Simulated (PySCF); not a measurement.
Estimate the missing entries of this data sheet.

C6H11N3Si.
Atom-mapped SMILES: `[CH2:1]=[CH:2][c:3]1[cH:4][n:5][n:6]([SiH:7]([CH3:8])[CH3:9])[n:10]1` (hydrogens: H11, H12 on C1; H13 on C2; H14 on C4; H15 on Si7; H16, H17, H18 on C8; H19, H20, H21 on C9)

Conformer (atom-mapped SMILES and torsion angles): `[CH2:1]=[CH:2][c:3]1[cH:4][n:5][n:6]([SiH:7]([CH3:8])[CH3:9])[n:10]1`: C1–C2–C3–C4 -178°, N5–N6–Si7–C8 -107°.

```csv
property,level,value
point group of the GFN2-xTB geometry,GFN2-xTB,C1
"rotational constants A, B, C of the GFN2-xTB geometry",GFN2-xTB,?
dipole moment,PBE0/pcSseg-1,0.89 D
HOMO energy,PBE0/pcSseg-1,-6.78 eV
LUMO energy,PBE0/pcSseg-1,-0.87 eV
13C chemical shifts (computed TMS as zero) by class,GIAO PBE0/pcSseg-1,"154.3 (C3), 140.5 (C4), 132.6 (C2), 124.3 (C1), -1.3 (C8/C9) ppm"
1H chemical shifts (computed TMS as zero) by class,GIAO PBE0/pcSseg-1,?
"isotropic shieldings of nuclei other than C and H, by class",GIAO PBE0/pcSseg-1,?
```

Gas-phase values; electronic properties from PySCF, density fitting. Geometry: GFN2-xTB, one conformer, isolated molecule. NMR classes are plain means over equivalent atoms (diastereotopic ones count apart unless rotation or inversion swaps them), as if these changed places fast; in this geometry the members of some classes differ.

**Question.** The 1H chemical shifts (computed TMS as zero) by class?

**Answer.** 7.60 (H14), 6.94 (H12), 6.89 (H13), 5.71 (H11), 5.56 (H15), 0.58 (H16/H17/H18/H19/H20/H21) ppm.

**Question.** What are the rotational constants A, B, C of the GFN2-xTB geometry?

**Answer.** 2.478, 0.658, 0.562 GHz.

**Question.** What are the isotropic shieldings of nuclei other than C and H, by class?

**Answer.** -111 (N5), -99 (N10), -17 (N6), 350 (Si7) ppm.

The dipole matches unit charges of opposite sign 0.19 Å apart (1 e·Å = 4.8032 D). The rotational constants make it an asymmetric top with κ = (2B − A − C)/(A − C) = -0.90, nearer the prolate limit (−1). A dipole of 0.89 D is allowed in C1, and pure rotational transitions are dipole-allowed. With B = h/(8π²I), that is 505.379 GHz u Å² over I, the principal moments of inertia are 204.0, 768.6 and 898.6 u Å² (most abundant isotopes).

The PBE0/pcSseg-1 NMR shielding run behind this (21 atoms in its input) took 64 s of wall time on one thread of Arm Neoverse V1, with a peak memory of 1 GiB. The host was shared with other jobs.
